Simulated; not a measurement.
## Nudged elastic band run: Nb₄InS₈

Input file:

```yaml
crystal:
  lattice:
    - [6.7, 0.0, 0.0]
    - [-3.35, 5.80237, 0.0]
    - [0.0, 0.0, 14.15]
  atoms:
    - { symbol: Nb, position: [-0.00456227, -0.0095555, 0.1794381] }
    - { symbol: S, position: [0.33276735, 0.16741406, 0.28936276] }
    - { symbol: S, position: [0.33249959, 0.1676822, 0.07089561] }
    - { symbol: Nb, position: [-0.00455529, 0.50473472, 0.1794384] }
    - { symbol: S, position: [0.33276764, 0.66509406, 0.28936555] }
    - { symbol: S, position: [0.33249886, 0.66455801, 0.07089292] }
    - { symbol: Nb, position: [0.50021319, -2.884e-05, 0.17799961] }
    - { symbol: S, position: [0.83508518, 0.16741269, 0.28936622] }
    - { symbol: S, position: [0.83562241, 0.16768223, 0.07089211] }
    - { symbol: Nb, position: [0.50973832, 0.5047434, 0.1794381] }
    - { symbol: S, position: [0.83354487, 0.66663985, 0.29281175] }
    - { symbol: S, position: [0.8335458, 0.66663948, 0.06733661] }
    - { symbol: In, position: [0.50019635, -2.205e-05, 0.43781525] }
basis:
  ecutwfc: 420.0
kpoints:
  mp_grid: { grid: [3, 3, 1] }
hamiltonian:
  xc: pbe
  pseudopotentials: { kind: paw, paw: { folder: soft_1 } }
scf:
  occupations: { method: gaussian, width: 0.15 }
  lower_state_search: "off"
neb:
  images: 7
  f_tol: 0.05
  initial_path: idpp
  max_iterations: 65
  final_atoms:
    - { symbol: Nb, position: [-0.00455528, 0.00473474, 0.1794384] }
    - { symbol: S, position: [0.33276765, 0.16509408, 0.28936555] }
    - { symbol: S, position: [0.33249887, 0.16455803, 0.07089292] }
    - { symbol: Nb, position: [-0.00456226, 0.49044452, 0.1794381] }
    - { symbol: S, position: [0.33276736, 0.66741408, 0.28936276] }
    - { symbol: S, position: [0.3324996, 0.66768222, 0.07089561] }
    - { symbol: Nb, position: [0.50973833, 0.00474342, 0.1794381] }
    - { symbol: S, position: [0.83354488, 0.16663987, 0.29281175] }
    - { symbol: S, position: [0.83354581, 0.1666395, 0.06733661] }
    - { symbol: Nb, position: [0.5002132, 0.49997118, 0.17799961] }
    - { symbol: S, position: [0.83508519, 0.66741271, 0.28936622] }
    - { symbol: S, position: [0.83562242, 0.66768225, 0.07089211] }
    - { symbol: In, position: [0.50019636, 0.49997797, 0.43781525] }
  order_check: true
```

Command:

```bash
$ dft run input.yaml --threads 2 --pin off --max-ram 5120MiB --backend cpu --events-out ev --progress --plain --runs-dir out
```

Output, in part (warnings, iteration lines):

```
NEB end point (image 8): max|allowed force component| = 1.378e-3 eV/Å (the criterion of neb.relax_end_points is 1.000e-2)
NEB iter   1: max|band force component| = 6.718e-1 eV/Å  barrier→ = 0.5186 eV  barrier← = 0.5186 eV  Δτ_max = 0.2000 Å  (103 SCF iters)
NEB iter   2: max|band force component| = 4.168e-1 eV/Å  barrier→ = 0.3865 eV  barrier← = 0.3865 eV  CI = image 4  Δτ_max = 0.1995 Å  (56 SCF iters)
NEB iter   3: max|band force component| = 2.715e-1 eV/Å  barrier→ = 0.3096 eV  barrier← = 0.3096 eV  CI = image 4  Δτ_max = 0.1991 Å  (56 SCF iters)
NEB iter   4: max|band force component| = 2.202e-1 eV/Å  barrier→ = 0.2352 eV  barrier← = 0.2352 eV  CI = image 4  Δτ_max = 0.1994 Å  (49 SCF iters)
NEB iter   5: max|band force component| = 2.123e-1 eV/Å  barrier→ = 0.1770 eV  barrier← = 0.1770 eV  CI = image 4  Δτ_max = 0.1993 Å  (49 SCF iters)
NEB iter   6: max|band force component| = 1.275e-1 eV/Å  barrier→ = 0.1599 eV  barrier← = 0.1599 eV  CI = image 5  Δτ_max = 0.1960 Å  (50 SCF iters)
NEB iter   7: max|band force component| = 1.121e-1 eV/Å  barrier→ = 0.1661 eV  barrier← = 0.1661 eV  CI = image 5  Δτ_max = 0.0586 Å  (50 SCF iters)
NEB iter   8: max|band force component| = 7.546e-2 eV/Å  barrier→ = 0.1655 eV  barrier← = 0.1655 eV  CI = image 5  Δτ_max = 0.0231 Å  (47 SCF iters)
NEB iter   9: max|band force component| = 6.390e-2 eV/Å  barrier→ = 0.1650 eV  barrier← = 0.1650 eV  CI = image 5  Δτ_max = 0.0196 Å  (44 SCF iters)
NEB iter  10: max|band force component| = 6.808e-2 eV/Å  barrier→ = 0.1649 eV  barrier← = 0.1649 eV  CI = image 5  Δτ_max = 0.0097 Å  (40 SCF iters)
NEB iter  11: max|band force component| = 5.485e-3 eV/Å  barrier→ = 0.1649 eV  barrier← = 0.1649 eV  CI = image 5  Δτ_max = 0.0000 Å  (303 SCF iters)
```

It converged. The profile has 2 maxima (images 2, 5) with wells between them (image 4): this band takes more than one step, which may be the mechanism or a detour left from its start path. By the program's own check the climbing image is a first-order saddle point (lowest curvatures found: -0.43 and 0.78 eV/Å²). Limits of this set-up: coarse k mesh, slab without dipole correction, odd electron count without spin.

Final band:

```tsv
image	path coordinate (Å)	energy (eV)
0	0.00	0.000
1	0.51	0.077
2	1.02	0.160
3	1.53	0.142
4	2.04	0.129
5	2.55	0.165
6	2.94	0.131
7	3.33	0.050
8	3.71	0.000
```

Time of the run: 13 min on 2 threads of Intel(R) Xeon(R) Platinum 8488C (Sapphire Rapids) (shared host), peak memory 1.8 GiB.
